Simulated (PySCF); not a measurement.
An unknown gives this computed stick spectrum. The calculation used TDDFT CAM-B3LYP/def2-SVPD, vertical, gas phase, core orbitals frozen in the response in PySCF. Geometries: GFN2-xTB, one conformer each.

```tsv
state	E (eV)	λ (nm)	f
S1	6.03	205.5	0.0089
S2	6.17	200.9	0.028
S3	6.29	197.1	0.0078
S4	6.60	187.9	0.021
S5	6.83	181.6	0.034
S6	7.19	172.5	0.0089
S7	7.21	172.0	0.017
S8	7.31	169.6	0.074
```

Triplets computed (Tamm–Dancoff): 5.76, 5.84, 6.12 eV.

Task: Which candidate is it? All have the formula C4H11NSSi.
A. `C1CN([SiH2]S)CC1`
B. `CN[Si@@H]1C[C@H](C)S1`
C. `N1[Si@@H](CCC1)SC`

Result: A. Its S1, at 6.03 eV, is the highest among the candidates; the nearest of the others has S1 at 5.49 eV. S1 is HOMO→LUMO (54%), HOMO→LUMO+1 (32%). Löwdin shares by element: HOMO nitrogen 52%, carbon 14% or more, silicon 9% (atoms not listed hold the other 25%); LUMO sulfur 40%, hydrogen 20% or more, silicon 18% (atoms not listed hold the other 22%). At the same level the other candidates give, for their lowest levels:
- `CN[Si@@H]1C[C@H](C)S1`: 5.32 eV (f 0.001); 5.81 eV (f 0.005); 5.91 eV (f 0.015); 6.36 eV (f 0.018); 6.66 eV (f 0.031); T1 4.93 eV; HOMO -7.86, LUMO 0.89 eV
- `CS[Si@@H]1CCCN1`: 5.49 eV (f 0.004); 6.01 eV (f 0.002); 6.33 eV (f 0.043); 6.58 eV (f 0.018); 6.79 eV (f 0.010); T1 5.15 eV; HOMO -7.83, LUMO 1.02 eV

Timing: 3 timed runs behind this (TDDFT CAM-B3LYP/def2-SVPD; inputs of 18 atoms) took 81 s to 1.9 min of wall time each, on one thread of Arm Neoverse N1 or Arm Neoverse V1 (where recorded). Some hosts were shared with other jobs.
